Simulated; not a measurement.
`[CH3][SnH]([F])[I]` + H–F → `[F][SnH]([F])[I]` + CH₄  (ligand exchange at the Sn–C bond)

Calculated with an electronic-structure code (gas phase, PBE0-D4/def2-TZVP geometries, no zero-point term in ΔE). CCSD(T)/CBS is the MP2 limit (def2-TZVPP, def2-QZVPP) plus CCSD(T) − MP2 in def2-TZVPP, frozen cores. This one scheme is used for every species. Functionals use def2-TZVPP. def2 core potentials past Kr. For I, Sn outer-core shells are correlated without core-valence functions, which leaves a few kJ/mol of doubt a bond.

Problem. Is it downhill or uphill in electronic energy at CCSD(T)/CBS, and by how much? (Estimate.)

Solution. The program gave: Downhill: ΔE = -55.6 kJ/mol.

Problem. What do these levels give: PBE-D4, revPBE-D4, BLYP-D4, B97M-V, PBE0-D4, r2SCAN0, RPA@PBE/def2-TZVPP, HF/def2-SVP, CCSD/def2-SVP, MP2/def2-TZVPP, HF/def2-QZVPP, MP2/CBS(def2)? (An estimate is asked.)

Solution. The program gave: PBE-D4 -63.9, revPBE-D4 -64.4, BLYP-D4 -74.5, B97M-V -82.8, PBE0-D4 -57.3, r2SCAN0 -63.9, RPA@PBE/def2-TZVPP -55.1, HF/def2-SVP -71.8, CCSD/def2-SVP -71.2, MP2/def2-TZVPP -48.3, HF/def2-QZVPP -78.6, MP2/CBS(def2) -50.7 kJ/mol.

Largest T1 diagnostic among the species: 0.013.

In def2-TZVPP, CCSD(T) changes the Hartree–Fock value by +21.4 kJ/mol (the triples alone add +0.9 kJ/mol) and MP2 changes it by +26.3 kJ/mol. The D4 term adds +5.6 kJ/mol with B3LYP and +3.2 kJ/mol with PBE0; it sums over pairs of atoms, weighted by their polarisabilities, and B3LYP, whose exchange is more repulsive, gets the larger term.

B3LYP here is the variant with VWN-RPA as its local correlation; programs differ in this.

Wall-clock times of runs on species here (2 to 8 atoms): BLYP-D4/def2-TZVPP single point (4 runs), 0.15 to 2.2 s each; PBE0-D4/def2-TZVP vibrational analysis (4 runs), 1.2 to 81 s each. They ran on 2 to 4 threads of AMD EPYC 7R13 or Intel Xeon Platinum 8488C (where recorded). Some hosts were shared, and the program was a development build.
